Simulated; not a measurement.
A short molecular-dynamics run on `CC(C)(C)[O][In]([F])[Cl]`.

```yaml
crystal:
  periodic: [false, false, false]
  atoms:
    - {symbol: C, position_ang: [-0.258383, -1.391293, -0.406463]}
    - {symbol: C, position_ang: [-0.324529, -0.033570, 0.277752]}
    - {symbol: C, position_ang: [-0.774250, 1.040613, -0.701883]}
    - {symbol: C, position_ang: [-1.259701, -0.086343, 1.477811]}
    - {symbol: O, position_ang: [0.952196, 0.303576, 0.819409]}
    - {symbol: In, position_ang: [2.549440, 0.501221, -0.292028]}
    - {symbol: F, position_ang: [4.160446, 0.967550, 0.667239]}
    - {symbol: Cl, position_ang: [2.810807, 0.263526, -2.568107]}
    - {symbol: H, position_ang: [0.107659, -2.147379, 0.291514]}
    - {symbol: H, position_ang: [-1.241139, -1.703312, -0.767378]}
    - {symbol: H, position_ang: [0.410097, -1.358801, -1.274556]}
    - {symbol: H, position_ang: [-0.777243, 2.017784, -0.214152]}
    - {symbol: H, position_ang: [-1.780203, 0.840561, -1.078013]}
    - {symbol: H, position_ang: [-0.106126, 1.081466, -1.569971]}
    - {symbol: H, position_ang: [-0.914204, -0.837199, 2.190442]}
    - {symbol: H, position_ang: [-2.275629, -0.339886, 1.166630]}
    - {symbol: H, position_ang: [-1.279237, 0.881465, 1.981775]}
basis:
  gaussian: {orbitals: def2-SVP}
hamiltonian: {xc: {name: revPBE}, dispersion: d4}
md: {timestep: 1 fs, n_steps: 50, ensemble: nvt_langevin, temperature: 1000, initial_velocities: maxwell_boltzmann, friction: 0.01, seed: 254}
```

```sh
$ dft run in.yaml --threads 2 --pin off --events-out ev --progress --plain --max-ram 20480MiB --backend cpu
```

```tsv
step	time (fs)	potential energy (eV)	kinetic (eV)	T (K)	conserved (eV)
0	0.0	-26744.2297	2.0682	941	–
1	1.0	-26744.1086	1.9395	883	–
2	2.0	-26743.7829	1.4940	680	–
3	3.0	-26743.5111	1.3486	614	–
4	4.0	-26743.3693	1.2533	570	–
5	5.0	-26743.3473	1.2644	575	–
6	6.0	-26743.3791	1.2907	587	–
7	7.0	-26743.3581	1.2457	567	–
8	8.0	-26743.2559	1.1878	541	–
9	9.0	-26743.2633	1.2281	559	–
10	10.0	-26743.4781	1.3760	626	–
11	11.0	-26743.6762	1.4239	648	–
12	12.0	-26743.7138	1.5121	688	–
13	13.0	-26743.6201	1.5479	704	–
14	14.0	-26743.5175	1.3508	615	–
15	15.0	-26743.4463	1.3693	623	–
16	16.0	-26743.3996	1.4076	641	–
17	17.0	-26743.4014	1.3931	634	–
18	18.0	-26743.3953	1.3637	621	–
19	19.0	-26743.3492	1.3223	602	–
20	20.0	-26743.3134	1.2323	561	–
21	21.0	-26743.3351	1.2285	559	–
22	22.0	-26743.3130	1.1347	516	–
23	23.0	-26743.2607	0.9989	455	–
24	24.0	-26743.3281	1.0420	474	–
25	25.0	-26743.4121	1.2021	547	–
26	26.0	-26743.3869	1.2527	570	–
27	27.0	-26743.2603	1.1502	523	–
28	28.0	-26743.1245	0.9570	436	–
29	29.0	-26743.0827	0.9442	430	–
30	30.0	-26743.1827	1.1186	509	–
31	31.0	-26743.3357	1.2215	556	–
32	32.0	-26743.3669	1.2659	576	–
33	33.0	-26743.2665	1.1940	543	–
34	34.0	-26743.2249	1.1131	507	–
35	35.0	-26743.3934	1.3800	628	–
36	36.0	-26743.5745	1.5953	726	–
37	37.0	-26743.5421	1.6134	734	–
38	38.0	-26743.3464	1.4520	661	–
39	39.0	-26743.1316	1.2494	569	–
40	40.0	-26743.0260	1.0308	469	–
41	41.0	-26743.0757	1.0681	486	–
42	42.0	-26743.2020	1.2142	553	–
43	43.0	-26743.2133	1.2440	566	–
44	44.0	-26743.0220	1.0498	478	–
45	45.0	-26742.8842	0.8684	395	–
46	46.0	-26743.0617	1.0670	486	–
47	47.0	-26743.3743	1.4650	667	–
48	48.0	-26743.4919	1.5594	710	–
49	49.0	-26743.3900	1.3623	620	–
50	50.0	-26743.2369	1.2570	572	–
```

Velocities are drawn at the set temperature; a run this short doesn't reach equilibrium.

Frames (Å, forces in eV/Å):

```xyz
17
time=0.0 fs
C    -0.258   -1.391   -0.406   -0.014    0.026   -0.017
C    -0.325   -0.034    0.278   -0.140   -0.043   -0.102
C    -0.774    1.041   -0.702    0.000   -0.031   -0.011
C    -1.260   -0.086    1.478    0.018    0.002   -0.023
O     0.952    0.304    0.819   -0.398    0.032    0.932
In    2.549    0.501   -0.292    0.061   -0.020   -0.261
F     4.160    0.968    0.667    0.884    0.255    0.521
Cl    2.811    0.264   -2.568    0.085   -0.100   -0.924
H     0.108   -2.147    0.292    0.186   -0.381    0.333
H    -1.241   -1.703   -0.767   -0.482   -0.176   -0.184
H     0.410   -1.359   -1.275    0.321    0.016   -0.389
H    -0.777    2.018   -0.214    0.001    0.490    0.228
H    -1.780    0.841   -1.078   -0.503   -0.079   -0.196
H    -0.106    1.081   -1.570    0.320    0.024   -0.390
H    -0.914   -0.837    2.190    0.167   -0.367    0.366
H    -2.276   -0.340    1.167   -0.493   -0.122   -0.145
H    -1.279    0.881    1.982   -0.012    0.476    0.264
17
time=5.0 fs
C    -0.302   -1.397   -0.417    0.783   -2.853    0.030
C    -0.300   -0.033    0.286   -0.752    0.519   -1.474
C    -0.738    1.107   -0.770   -0.265   -1.331    1.617
C    -1.238   -0.079    1.461   -1.790    0.395    0.845
O     0.957    0.316    0.829   -0.416   -0.344    0.770
In    2.546    0.499   -0.284    0.838    0.097   -0.577
F     4.151    0.999    0.712    0.443    0.129    0.224
Cl    2.801    0.225   -2.588    0.061   -0.057   -0.445
H    -0.013   -2.166    0.375   -0.347    0.465   -0.353
H    -1.281   -1.900   -0.897    1.768    1.637    0.686
H     0.622   -1.519   -1.097   -1.255    0.425    0.037
H    -0.710    1.980   -0.034    0.023   -0.046   -1.554
H    -1.825    0.872   -1.108    1.556    0.586    0.101
H     0.050    1.028   -1.605   -1.097    0.685    0.690
H    -0.977   -0.826    2.278   -0.188    0.129   -1.060
H    -2.246   -0.295    0.933    0.781    0.190    1.413
H    -1.269    0.898    2.060   -0.146   -0.626   -0.950
17
time=10.0 fs
C    -0.339   -1.430   -0.412    3.493    0.904    2.243
C    -0.275   -0.021    0.276   -1.884    0.536   -1.346
C    -0.687    1.146   -0.810    1.177   -1.435    3.909
C    -1.259   -0.056    1.463    1.115    0.063   -0.833
O     0.952    0.312    0.843   -0.036   -0.444    0.829
In    2.540    0.496   -0.273    1.228    0.103   -0.804
F     4.129    1.021    0.763    0.224    0.061    0.042
Cl    2.788    0.177   -2.603    0.025    0.007   -0.014
H    -0.190   -2.126    0.419   -0.188   -0.598    0.410
H    -1.157   -1.768   -0.967   -1.939   -0.117   -1.358
H     0.627   -1.568   -0.938   -0.152    0.054   -0.758
H    -0.686    2.024   -0.152    0.149    0.674   -0.349
H    -1.673    0.956   -1.113   -1.878   -0.274   -1.167
H     0.066    1.145   -1.569    0.641    0.199   -1.165
H    -1.058   -0.833    2.194    0.345   -0.654    0.232
H    -2.168   -0.241    0.971   -2.281   -0.399   -0.395
H    -1.300    0.871    1.993   -0.040    1.320    0.524
17
time=15.0 fs
C    -0.321   -1.439   -0.385   -1.490   -0.017   -0.523
C    -0.278    0.003    0.234   -1.456    0.260   -0.213
C    -0.631    1.153   -0.818   -0.981    0.746   -0.364
C    -1.264   -0.035    1.443   -2.023    0.721   -0.719
O     0.950    0.312    0.860   -0.306   -0.347    0.659
In    2.538    0.489   -0.264    1.410    0.111   -0.940
F     4.108    1.035    0.813    0.040   -0.007   -0.133
Cl    2.776    0.136   -2.622    0.023    0.063    0.364
H    -0.409   -2.173    0.486    0.187    0.471   -0.983
H    -1.303   -1.598   -1.124    2.503    0.354    1.612
H     0.659   -1.594   -0.900   -0.479   -0.309   -0.343
H    -0.641    2.204   -0.376   -0.208   -0.984    0.422
H    -1.697    1.012   -1.274    1.578    0.062    0.424
H     0.125    1.380   -1.658   -0.613   -1.189    0.592
H    -1.084   -0.903    2.126    0.526    0.682    0.009
H    -2.339   -0.275    1.077    1.161    0.518    0.181
H    -1.304    0.997    1.929    0.127   -1.134   -0.047
17
time=20.0 fs
C    -0.313   -1.435   -0.354    2.884    1.602    0.201
C    -0.293    0.032    0.195   -0.272   -0.552    1.377
C    -0.589    1.166   -0.835    0.411    1.275    0.727
C    -1.295   -0.008    1.419   -0.200   -0.590   -1.113
O     0.943    0.308    0.896   -0.472    0.053    0.013
In    2.543    0.486   -0.258    0.807    0.004   -0.714
F     4.078    1.050    0.853    0.152    0.015   -0.126
Cl    2.766    0.098   -2.629    0.010    0.094    0.533
H    -0.593   -2.164    0.397    0.160   -0.477    0.431
H    -1.041   -1.331   -1.063   -2.726   -0.541   -2.562
H     0.634   -1.696   -0.938   -0.662    0.102    0.681
H    -0.597    2.236   -0.436   -0.282   -1.129    0.499
H    -1.475    1.063   -1.421   -1.798   -0.460   -0.165
H     0.059    1.362   -1.693    1.442   -0.856   -0.277
H    -1.012   -0.851    2.067    0.571    0.251    0.398
H    -2.356   -0.259    1.233   -0.150    0.222   -0.799
H    -1.273    0.946    1.903    0.122    0.987    0.894
17
time=25.0 fs
C    -0.283   -1.391   -0.328   -2.829    0.501   -2.505
C    -0.300    0.074    0.188   -0.260   -1.335    1.624
C    -0.565    1.197   -0.850    0.084   -1.682   -1.661
C    -1.316    0.013    1.378    0.505    1.059    1.370
O     0.924    0.313    0.928    0.134    0.538   -0.494
In    2.552    0.487   -0.259    0.254   -0.026   -0.215
F     4.057    1.066    0.888    0.154   -0.002   -0.162
Cl    2.756    0.067   -2.625    0.038    0.087    0.520
H    -0.682   -2.213    0.363    0.438    1.092   -0.560
H    -1.030   -1.215   -1.236    0.745   -1.250    1.378
H     0.586   -1.773   -0.867    0.925    0.169    0.009
H    -0.583    2.130   -0.302   -0.106    0.874    0.108
H    -1.491    1.035   -1.513    0.597    0.229    1.149
H     0.244    1.188   -1.665   -0.375    0.172    0.913
H    -0.862   -0.760    2.050   -0.311    0.308   -0.069
H    -2.375   -0.286    1.228    0.171    0.158   -0.578
H    -1.280    0.986    1.994   -0.165   -0.891   -0.826
17
time=30.0 fs
C    -0.284   -1.341   -0.347    2.311   -0.281   -1.245
C    -0.298    0.101    0.218   -0.334   -1.099    0.849
C    -0.526    1.211   -0.862    0.064    0.385    3.068
C    -1.325    0.039    1.370   -0.281   -0.512    0.062
O     0.912    0.344    0.962    0.472    0.402   -0.830
In    2.560    0.495   -0.258    0.046   -0.037    0.309
F     4.049    1.076    0.915    0.107   -0.033   -0.223
Cl    2.745    0.043   -2.608    0.086    0.077    0.393
H    -0.664   -2.144    0.260   -0.221   -0.432    1.314
H    -0.955   -1.348   -1.163   -1.149   -0.115   -1.775
H     0.722   -1.801   -0.779   -1.282    1.282    0.651
H    -0.613    2.174   -0.132    0.608   -1.461   -2.141
H    -1.505    1.076   -1.369    0.385    0.042   -0.320
H     0.401    1.054   -1.483   -0.837    1.013   -0.415
H    -0.784   -0.642    2.058   -0.727   -0.483    0.118
H    -2.381   -0.300    1.097    1.086    0.250    0.230
H    -1.327    0.944    1.973   -0.335    1.001   -0.044
17
time=35.0 fs
C    -0.255   -1.319   -0.386   -2.534   -1.097    0.370
C    -0.299    0.099    0.277   -0.097   -0.019   -1.118
C    -0.477    1.219   -0.825   -0.903   -3.471    0.803
C    -1.332    0.067    1.383    0.988    0.170    1.143
O     0.907    0.383    0.992    0.812   -0.141   -0.783
In    2.564    0.507   -0.263   -0.237   -0.061    0.600
F     4.035    1.065    0.931    0.237    0.020   -0.139
Cl    2.737    0.037   -2.593    0.122    0.048    0.230
H    -0.625   -2.117    0.360    0.591    0.855   -0.548
H    -0.987   -1.515   -1.288    1.389    0.730    1.120
H     0.767   -1.598   -0.598    0.864   -0.259   -0.701
H    -0.530    2.072   -0.268    0.204    3.321    1.636
H    -1.464    1.136   -1.319    0.427   -0.241   -0.724
H     0.457    1.130   -1.370   -0.036    0.347   -1.347
H    -0.832   -0.646    2.108   -0.945    0.423   -0.142
H    -2.279   -0.292    1.025   -1.017   -0.514   -0.220
H    -1.478    1.045    1.896    0.133   -0.111   -0.179
17
time=40.0 fs
C    -0.245   -1.319   -0.422    3.606    0.649    3.059
C    -0.295    0.083    0.312    0.858    1.022   -1.759
C    -0.423    1.193   -0.759   -0.785    3.597   -1.130
C    -1.329    0.097    1.400   -3.377   -0.330   -1.649
O     0.907    0.414    1.026    0.937   -0.727   -0.672
In    2.560    0.514   -0.267   -0.497   -0.008    0.827
F     4.023    1.060    0.946    0.241    0.027   -0.168
Cl    2.733    0.043   -2.583    0.188    0.029    0.057
H    -0.481   -1.992    0.414   -0.175   -0.796   -0.223
H    -0.786   -1.535   -1.306   -0.965    0.059   -1.333
H     0.920   -1.469   -0.553   -1.846   -0.151   -0.390
H    -0.380    2.330   -0.242   -0.365   -2.701   -0.964
H    -1.372    1.184   -1.468    1.344   -0.159    1.291
H     0.471    1.304   -1.533   -1.230   -0.799    1.220
H    -1.046   -0.609    2.176    0.183   -0.096    0.674
H    -2.327   -0.319    0.917    1.376    0.527    0.856
H    -1.624    1.113    1.738    0.505   -0.142    0.305
17
time=45.0 fs
C    -0.189   -1.295   -0.417   -1.323    0.027    0.767
C    -0.263    0.092    0.312    0.511    1.181   -0.261
C    -0.386    1.240   -0.705    0.536   -2.638   -1.110
C    -1.378    0.121    1.386    0.798    0.569    0.293
O     0.937    0.425    1.056    0.663   -0.862   -0.797
In    2.556    0.518   -0.270   -0.373    0.079    1.052
F     4.014    1.056    0.961    0.222    0.015   -0.248
Cl    2.732    0.049   -2.576    0.149    0.000   -0.044
H    -0.451   -2.011    0.400   -0.222   -0.343   -0.734
H    -0.669   -1.501   -1.445   -0.081    0.571    1.488
H     0.836   -1.483   -0.589    2.023   -0.394   -0.448
H    -0.335    2.183   -0.348   -0.192    3.670    2.262
H    -1.134    1.224   -1.434   -2.945   -0.397   -0.983
H     0.339    1.332   -1.524    1.611   -0.893    0.045
H    -1.229   -0.542    2.286    0.376    0.474   -0.607
H    -2.202   -0.261    0.861   -2.156   -0.836   -0.824
H    -1.664    1.157    1.680    0.402   -0.223    0.149
17
time=50.0 fs
C    -0.136   -1.273   -0.396    1.578   -0.913    0.456
C    -0.224    0.132    0.303   -0.090   -0.216    1.860
C    -0.341    1.278   -0.693   -2.558    1.589   -1.846
C    -1.447    0.152    1.357   -0.539   -0.086   -2.352
O     0.983    0.419    1.075   -0.239   -0.504   -0.810
In    2.556    0.522   -0.270    0.085    0.096    1.109
F     4.009    1.048    0.982    0.179   -0.013   -0.340
Cl    2.726    0.049   -2.574    0.187    0.001   -0.093
H    -0.486   -2.134    0.267    0.182    0.877   -0.502
H    -0.627   -1.339   -1.381   -0.446    0.119   -0.031
H     0.977   -1.566   -0.652   -1.457    0.591    0.427
H    -0.433    2.362   -0.171    0.570   -2.242   -1.032
H    -1.319    1.210   -1.438    1.871    0.032    1.710
H     0.496    1.178   -1.467   -0.500    0.515    0.645
H    -1.354   -0.433    2.286    0.515   -0.395   -0.165
H    -2.302   -0.300    0.700    0.708    0.855    1.295
H    -1.668    1.201    1.675   -0.044   -0.305   -0.332
```

Hardware: 2 threads of a server CPU on a shared host. Wall time 3.9 min, peak host memory 0.31 GiB.
